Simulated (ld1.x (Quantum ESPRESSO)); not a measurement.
## LDA (PZ) PAW dataset for Mg, scalar-relativistic all-electron reference.

ld1.x (Quantum ESPRESSO) 7.5 was run on this input:

```
&input
   title='Mg', zed=12., rel=1, dft='PZ', iswitch=3,
   config='[Ne] 3s1.75 3p0 3d-2',
   nld=3, rlderiv=1.40, eminld=-8.0, emaxld=5.0, deld=0.04
 /
 &inputp
   pseudotype=3, lpaw=.true., tm=.true., lloc=-1, rcloc=1.20,
   nlcc=.true., new_core_ps=.true.,
   which_augfun='PSQ', rmatch_augfun_nc=.true.,
   file_pseudopw='Mg.UPF', file_wfcaegen='ae.wfc', file_wfcncgen='nc.wfc', file_beta='beta', file_chi='chi', file_wfcusgen='us.wfc'
 /
6
2S  1  0   2.00   0.00  0.95  1.20  0.0
3S  2  0   1.75   0.00  0.95  1.20  0.0
2P  2  1   6.00   0.00  1.10  1.30  0.0
3P  3  1   0.00   0.00  1.10  1.30  0.0
3D  3  2  -2.00   0.40  0.95  1.25  0.0
3D  3  2  -2.00   3.20  0.95  1.25  0.0
 &test
   configts(1)='2s2 2p6 3s1.75 3p0'
 /
```

Command:

```bash
ld1.x < Mg.in > Mg.out
```

The program printed (shortened: banner, matrices, multipoles, cross overlaps and the repeated all-electron block are left out):

```
Program LD1 v.7.5
     --------------------------- All-electron run ----------------------------

     Mg
     scalar relativistic calculation

     atomic number is 12.00
     dft =PZ   lsd =0 sic =0 latt =0  beta=0.20 tr2=1.0E-14
     Exchange-correlation= PZ
                           (   1   1   0   0   0   0   0)
     mesh =1129 r(mesh) = 100.99726 a.u. xmin = -7.00 dx = 0.01250
     1 Ry =  13.60569312 eV, c = 137.03599908

     n l     nl                  e(Ry)          e(Ha)          e(eV)
     1 0     1S 1( 2.00)       -92.2790       -46.1395     -1255.5192
     2 0     2S 1( 2.00)        -5.9792        -2.9896       -81.3515
     2 1     2P 1( 6.00)        -3.5852        -1.7926       -48.7793
     3 0     3S 1( 1.75)        -0.4683        -0.2342        -6.3717
     3 1     3P 1( 0.00)        -0.1983        -0.0991        -2.6980

     final scf error:  9.0E-15 reached in  39 iterations

     Etot =    -398.804737 Ry,    -199.402368 Ha,   -5426.014866 eV

     Ekin =     398.799539 Ry,     199.399769 Ha,    5425.944141 eV
     Encl =    -956.596342 Ry,    -478.298171 Ha,  -13015.156273 eV
     Eh   =     189.852815 Ry,      94.926407 Ha,    2583.079139 eV
     Exc  =     -30.860749 Ry,     -15.430374 Ha,    -419.881874 eV

     normalization and overlap integrals

     s(1S/1S) =  1.000000  <r> =   0.1311  <r2> =    0.0232  r(max) =   0.0854
     s(2S/2S) =  1.000000  <r> =   0.7007  <r2> =    0.5919  r(max) =   0.5502
     s(2P/2P) =  1.000000  <r> =   0.6904  <r2> =    0.6137  r(max) =   0.4796
     s(3S/3S) =  1.000000  <r> =   3.0270  <r2> =   10.7038  r(max) =   2.4660
     s(3P/3P) =  1.000000  <r> =   4.1202  <r2> =   20.1296  r(max) =   3.2874

     ------------------------ End of All-electron run ------------------------

     --------------------- Generating PAW atomic setup --------------------

      Generating local potential from pseudized AE potential:
      Matching radius rcloc =   1.2000

      Local pseudo, rcloc= 1.209 Estimated cut-off energy=    16.37 Ry

      Computing core charge for nlcc:

       r > 0.19 : true rho core
      Core charge pseudized with two Bessel functions
      Integrated core pseudo-charge :   1.59
      Wfc-us  2S rcutus= 1.209  Estimated cut-off energy=    35.98 Ry
      Wfc-us  3S rcutus= 1.209  Estimated cut-off energy=    75.05 Ry
      Wfc-us  2P rcutus= 1.304  Estimated cut-off energy=    48.72 Ry
      Wfc-us  3P rcutus= 1.304  Estimated cut-off energy=    94.07 Ry
      Wfc-us  3D rcutus= 1.240  Estimated cut-off energy=    67.25 Ry
      Wfc-us  3D rcutus= 1.240  Estimated cut-off energy=    70.58 Ry

     Required augmentation: PSQ   radius:    1.300000

     Q pseudized with Bessel functions
     Expected ecutrho=     410.0227 due to l1=  2   l2=  2

     Estimated PAW energy = -139.500140 Ryd

     ------------------- End of pseudopotential generation -------------------

     Computing logarithmic derivative in   1.39635
     Computing logarithmic derivative in   1.39635
     Computing the partial wave expansion
     R is outside the sphere for l=    0 j= 0.00
     R is outside the sphere for l=    0 j= 0.00
     R is outside the sphere for l=    1 j= 0.00
     R is outside the sphere for l=    1 j= 0.00
     R is outside the sphere for l=    2 j= 0.00
     R is outside the sphere for l=    2 j= 0.00

     ---------------------- Testing the pseudopotential ----------------------

     Mg
     scalar relativistic calculation

     atomic number is 12.00   valence charge is 10.00
     dft = SLA  PZ   NOGX NOGC   lsd =0 sic =0 latt =0  beta=0.20 tr2=1.0E-14
     mesh =1129 r(mesh) = 100.99726 xmin = -7.00 dx = 0.01250

     n l     nl             e AE (Ry)        e PS (Ry)    De AE-PS (Ry)
     1 0     2S   1( 2.00)       -5.97923       -5.97917       -0.00006
     2 1     2P   1( 6.00)       -3.58521       -3.58515       -0.00006
     2 0     3S   1( 1.75)       -0.46831       -0.46830       -0.00001
     3 1     3P   1( 0.00)       -0.19830       -0.19829       -0.00000

     eps = 2.6E-16  iter =  6

     Etot =    -398.804737 Ry,    -199.402368 Ha,   -5426.014866 eV
     Etotps =  -139.500126 Ry,     -69.750063 Ha,   -1897.995903 eV

     Ekin =     130.801102 Ry,      65.400551 Ha,    1779.639652 eV
     Encl =    -336.606288 Ry,    -168.303144 Ha,   -4579.761861 eV
     Ehrt =      97.165900 Ry,      48.582950 Ha,    1322.009421 eV
     Ecxc =     -30.860840 Ry,     -15.430420 Ha,    -419.883115 eV
     (Ecc =      -8.055505 Ry,      -4.027753 Ha,    -109.600733 eV)

     ---------------------- End of pseudopotential test ----------------------
```

Generation and configuration tests took about 0.98 s on one core of a shared server CPU.

Transferability test of the new file with ld1.x, input:

```
&input
   title='Mg', zed=12., rel=1, dft='PZ', iswitch=2,
   config='[Ne] 3s1.75 3p0 3d-2'
 /
 &test
   file_pseudo='Mg.UPF', nconf=10,
   configts(1)='2s2 2p6 3s1.75 3p0',
   configts(2)='2s2 2p6 3s2 3p0',
   configts(3)='2s2 2p6 3s1 3p0',
   configts(4)='2s2 2p6 3s0 3p0',
   configts(5)='2s1 2p6 3s2 3p0',
   configts(6)='2s2 2p6 3s1.5 3p0',
   configts(7)='2s2 2p6 3s1 3p1',
   configts(8)='2s2 2p6 3s0 3p1',
   configts(9)='2s2 2p6 3s1.75 3p0', lsdts(9)=1,
   configts(10)='2s2 2p6 3s1 3p0', lsdts(10)=1
 /
```

```bash
ld1.x < Mg.test.in > Mg.test.out
```

Pseudopotential blocks of its output, shortened (energy terms left out):

```
     ---------------------- Testing the pseudopotential ----------------------

     n l     nl             e AE (Ry)        e PS (Ry)    De AE-PS (Ry)
     1 0     2S   1( 2.00)       -5.97923       -5.97917       -0.00006
     2 1     2P   1( 6.00)       -3.58521       -3.58515       -0.00006
     2 0     3S   1( 1.75)       -0.46831       -0.46830       -0.00001
     3 1     3P   1( 0.00)       -0.19830       -0.19829       -0.00000

     eps = 2.8E-16  iter =  6

     Etot =    -398.804737 Ry,    -199.402368 Ha,   -5426.014867 eV
     Etotps =  -139.500126 Ry,     -69.750063 Ha,   -1897.995903 eV

     ---------------------- End of pseudopotential test ----------------------

          ---------------------- Testing the pseudopotential ----------------------

     n l     nl             e AE (Ry)        e PS (Ry)    De AE-PS (Ry)
     1 0     2S   1( 2.00)       -5.82729       -5.82722       -0.00008
     2 1     2P   1( 6.00)       -3.43345       -3.43337       -0.00008
     2 0     3S   1( 2.00)       -0.35187       -0.35186       -0.00001
     3 1     3P   1( 0.00)       -0.10122       -0.10121       -0.00000

     eps = 5.9E-16  iter =  9

     Etot =    -398.907132 Ry,    -199.453566 Ha,   -5427.408021 eV
     Etotps =  -139.602521 Ry,     -69.801261 Ha,   -1899.389064 eV
     dEtot_ae =      -0.102395 Ry
     dEtot_ps =      -0.102395 Ry,   Delta E=       0.000000 Ry

     ---------------------- End of pseudopotential test ----------------------
```

The test run then stopped with an error in new_paw_hamiltonian: “negative rho”.
